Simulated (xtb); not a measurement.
C4F5, charge +1, singlet, geometry from GFN2-xTB (a state made from the parent by changing its charge); GFN1-xTB run with xtb 6.7.1.

Here is a job for xtb.
```
$ xtb mol.xyz --gfn 1 --chrg 1 --json

# file mol.xyz
9

F      2.74319844     0.80424423     0.24597175
C      1.89924300    -0.14719018     0.45865476
F      2.36405156    -1.08724520     1.20896925
C      0.64006218    -0.09860538     0.05832470
C     -0.52668321    -0.19666362    -0.59364375
F     -0.63406909    -0.77543006    -1.77271807
C     -1.74391453     0.32039394    -0.05729816
F     -2.85123199     0.23536623    -0.66027478
F     -1.80108722     0.90444162     1.06736016
```

Task: Predict the main parts of the log of this xtb run.

Result: 
```
   ID    Z sym.   atoms
    1    9 F      1, 3, 6, 8, 9
    2    6 C      2, 4, 5, 7

           -------------------------------------------------
          |                Calculation Setup                |
           -------------------------------------------------

           -------------------------------------------------
          |                 G F N 1 - x T B                 |
           -------------------------------------------------

          ...................................................
          :                      SETUP                      :
          :.................................................:
          :  # basis functions                  36          :
          :  # atomic orbitals                  36          :
          :  # shells                           18          :
          :  # electrons                        50          :
          :  # halogen bonds                     0          :
          :  max. iterations                   250          :
          :  Hamiltonian                  GFN1-xTB          :
          :  restarted?                      false          :
          :  GBSA solvation                  false          :
          :  PC potential                    false          :
          :  electronic temp.          300.0000000     K    :
          :  accuracy                    1.0000000          :
          :  -> integral cutoff          0.2500000E+02      :
          :  -> integral neglect         0.1000000E-07      :
          :  -> SCF convergence          0.1000000E-05 Eh   :
          :  -> wf. convergence          0.2000000E-04 e    :
          :  Broyden damping             0.4000000          :
          :  net charge                          1          :
          :  unpaired electrons                  0          :
          ...................................................

 iter      E             dE          RMSdq      gap      omega  full diag
   1    -33.4994082 -0.334994E+02  0.863E+00    2.76       0.0  T
   2    -33.6426005 -0.143192E+00  0.521E+00    1.16       1.0  T
   3    -33.6457025 -0.310199E-02  0.338E+00    2.17       1.0  T
   4    -33.6795522 -0.338497E-01  0.731E-01    1.31       1.0  T
   5    -33.6867465 -0.719431E-02  0.629E-02    1.55       1.0  T
   6    -33.6867891 -0.426465E-04  0.225E-02    1.53       1.5  T
   7    -33.6867893 -0.139149E-06  0.116E-02    1.54       2.9  T
   8    -33.6867899 -0.608817E-06  0.152E-03    1.54      22.0  T
   9    -33.6867899 -0.315467E-07  0.356E-04    1.54      93.5  T
  10    -33.6867899 -0.134260E-08  0.496E-05    1.54     672.0  T
  11    -33.6867899 -0.284786E-10  0.634E-06    1.54    5259.4  T

   *** convergence criteria satisfied after 11 iterations ***

         :::::::::::::::::::::::::::::::::::::::::::::::::::::
         ::                     SUMMARY                     ::
         :::::::::::::::::::::::::::::::::::::::::::::::::::::
         :: total energy             -33.498762872075 Eh    ::
         :: gradient norm              0.015139774919 Eh/a0 ::
         :: HOMO-LUMO gap              1.535720198520 eV    ::
         ::.................................................::
         :: SCC energy               -33.686789898197 Eh    ::
         :: -> electrostatic           0.229157628226 Eh    ::
         :: repulsion energy           0.190740592778 Eh    ::
         :: dispersion energy         -0.002713566657 Eh    ::
         :: halogen bond corr.         0.000000000000 Eh    ::
         :: add. restraining           0.000000000000 Eh    ::
         :: total charge               1.000000000000 e     ::
         :::::::::::::::::::::::::::::::::::::::::::::::::::::

           -------------------------------------------------
          |                Property Printout                |
           -------------------------------------------------

    * Orbital Energies and Occupations

         #    Occupation            Energy/Eh            Energy/eV
[...]
       ...           ...                  ...                  ...
        13        2.0000           -0.8753659             -23.8199
        14        2.0000           -0.8703614             -23.6837
        15        2.0000           -0.8675293             -23.6067
        16        2.0000           -0.8666271             -23.5821
        17        2.0000           -0.8605866             -23.4178
        18        2.0000           -0.8504417             -23.1417
        19        2.0000           -0.8434486             -22.9514
        20        2.0000           -0.8065464             -21.9472
        21        2.0000           -0.7987886             -21.7361
        22        2.0000           -0.7945520             -21.6209
        23        2.0000           -0.7793770             -21.2079
        24        2.0000           -0.7412332             -20.1700
        25        2.0000           -0.7108932             -19.3444 (HOMO)
        26                         -0.6544566             -17.8087 (LUMO)
        27                         -0.5174410             -14.0803
        28                         -0.5065522             -13.7840
        29                         -0.3014257              -8.2022
        30                         -0.2483107              -6.7569
        31                         -0.2142070              -5.8289
        32                         -0.1006081              -2.7377
        33                         -0.0554800              -1.5097
        34                          0.0310064               0.8437
        35                          0.1044688               2.8427
        36                          0.5974780              16.2582
      -------------------------------------------------------------
                  HL-Gap            0.0564367 Eh            1.5357 eV
             Fermi-level           -0.6826615 Eh          -18.5762 eV

  Mulliken/CM5 charges         n(s)   n(p)   n(d)
     1F    -0.11436 -0.13746   1.797  5.317  0.000
     2C     0.56369  0.60634   0.973  2.464  0.000
     3F    -0.11436 -0.13746   1.797  5.317  0.000
     4C     0.01964  0.02532   1.091  2.889  0.000
     5C     0.29449  0.31744   1.003  2.703  0.000
     6F    -0.14848 -0.17168   1.807  5.341  0.000
     7C     0.60730  0.65402   1.037  2.356  0.000
     8F    -0.04126 -0.06547   1.784  5.257  0.000
     9F    -0.06667 -0.09104   1.788  5.278  0.000

Wiberg/Mayer (AO) data.
largest (>0.10) Wiberg bond orders for each atom

 ---------------------------------------------------------------------------
     #   Z sym  total        # sym  WBO       # sym  WBO       # sym  WBO
 ---------------------------------------------------------------------------
     1   9 F    1.254 --     2 C    1.053     4 C    0.104
     2   6 C    3.836 --     4 C    1.679     3 F    1.053     1 F    1.053
     3   9 F    1.254 --     2 C    1.053     4 C    0.104
     4   6 C    3.810 --     2 C    1.679     5 C    1.575     7 C    0.154
                             3 F    0.104     1 F    0.104
     5   6 C    3.909 --     4 C    1.575     7 C    1.193     6 F    1.002
     6   9 F    1.181 --     5 C    1.002
     7   6 C    3.756 --     5 C    1.193     8 F    1.182     9 F    1.156
                             4 C    0.154
     8   9 F    1.382 --     7 C    1.182
     9   9 F    1.353 --     7 C    1.156
 ---------------------------------------------------------------------------

Topologies differ in total number of bonds
Writing topology from bond orders to xtbtopo.mol

 dipole moment from electron density (au)
     X       Y       Z
  -0.8426   0.2694   0.1974  total (Debye):    2.304

           -------------------------------------------------
          | TOTAL ENERGY              -33.498762872075 Eh   |
          | GRADIENT NORM               0.015139774919 Eh/α |
          | HOMO-LUMO GAP               1.535720198520 eV   |
           -------------------------------------------------

normal termination of xtb
```
